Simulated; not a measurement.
Cl5+, 12 electrons, occupied as [Ne] 3s2.

Calculated with a radial shooting solver on a logarithmic mesh with Libxc functionals: scalar-relativistic Kohn-Sham, SCAN, spin-polarised, spherical densities, finite nucleus; meta-GGA in the generalised Kohn-Sham scheme; Fermi nuclear charge, rms radius 3.3654 fm.

Energy parts (Ry):
part                       energy
total                  -908.80241
kinetic                 913.26870
electron-nucleus      -2091.62362
Hartree                 321.58588
exchange-correlation    -52.03337

Orbitals (lengths in bohr, moments of r in powers of bohr):
[
 {"orbital": "1s", "occ.": "2", "eigenvalue (Ry)": "-209.7951", "<r^2>": "0.01114"},
 {"orbital": "2s", "occ.": "2", "eigenvalue (Ry)": "-25.16407", "<r^2>": "0.2297"},
 {"orbital": "2p", "occ.": "6", "eigenvalue (Ry)": "-20.54495", "<r^2>": "0.2013"},
 {"orbital": "3s", "occ.": "2", "eigenvalue (Ry)": "-6.59436", "<r^2>": "1.966"}
]

The highest occupied level is 3s at -89.721 eV. The electron density at the nucleus is 3614 e/bohr^3 (large components only). The density falls to 0.001 e/bohr^3 at r = 2.57 bohr. For comparison, the ionisation energy in NIST's Atomic Spectra Database is 96.94 eV (semi-empirical). In exact Kohn-Sham theory the highest level is minus the ionisation energy, but local and semilocal functionals leave it too shallow, through self-interaction and a potential that decays too fast; potentials with the right tail come closer. Summed over all electrons, <r^2> = 5.622 bohr^2, which gives a Langevin (diamagnetic) susceptibility term of -4.45 x 10^-6 cm^3/mol.

The run behind this took 0.91 s (wall time) on one thread (processor not recorded).
